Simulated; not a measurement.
Start from `C=C=C[SiH3]` and change one atom or group to get `C=C=CCF`.

PBE0-D4/def2-TZVP geometries, multiplicity 1. Each molecule was computed in one conformer, which needn't be the lowest.

| property | `C=C=C[SiH3]` |
| --- | --- |
| HOMO energy (B3LYP/def2-TZVPP) / eV | -7.33 |
| HOMO energy (PBE/def2-TZVPP) / eV | -6.40 |
| HOMO–LUMO gap (ωB97M-V/def2-TZVPP) / eV | 11.62 |
| LUMO energy (ωB97M-V/def2-TZVPP) / eV | 1.87 |
| zero-point energy (PBE0-D4/def2-TZVP) / kJ/mol | 186.3 |
| size of the dipole moment (PBE/def2-TZVPP) / D | 0.55 |

Q: What does the change do to each property? (Best estimate.)

A: Computed: 
| property | `C=C=CCF` | shift |
| --- | --- | --- |
| HOMO energy (B3LYP/def2-TZVPP) / eV | -7.65 | -0.32 |
| HOMO energy (PBE/def2-TZVPP) / eV | -6.67 | -0.27 |
| HOMO–LUMO gap (ωB97M-V/def2-TZVPP) / eV | 12.15 | 0.53 |
| LUMO energy (ωB97M-V/def2-TZVPP) / eV | 2.06 | 0.19 |
| zero-point energy (PBE0-D4/def2-TZVP) / kJ/mol | 203.2 | 16.9 |
| size of the dipole moment (PBE/def2-TZVPP) / D | 1.78 | 1.23 |

With PBE0 the HOMO falls by 0.31 eV and the LUMO rises by 0.16 eV, so the gap widens by about 0.47 eV. PBE moves the HOMO by -0.27 eV and ωB97M-V by -0.34 eV. Dipoles are sizes alone; their direction can turn.

B3LYP here is the variant with VWN-RPA as its local correlation; programs differ in this.

Positive LUMOs are unbound, so they and the gaps depend on the basis.

Wall times of runs on species here (10 atoms): PBE0-D4/def2-TZVPP single point (2 runs), 2 to 3.3 s each; B97M-V/def2-TZVPP single point (2 runs), 7 to 12 s each; PBE0-D4/def2-TZVP relaxation (2 runs), 32 to 33 s each; PBE0-D4/def2-TZVP vibrational analysis (2 runs), 1.7 to 2.7 min each. They ran on 2 to 4 threads of Arm Neoverse V1 (where recorded). Some hosts were shared with other jobs. The program was a development build.
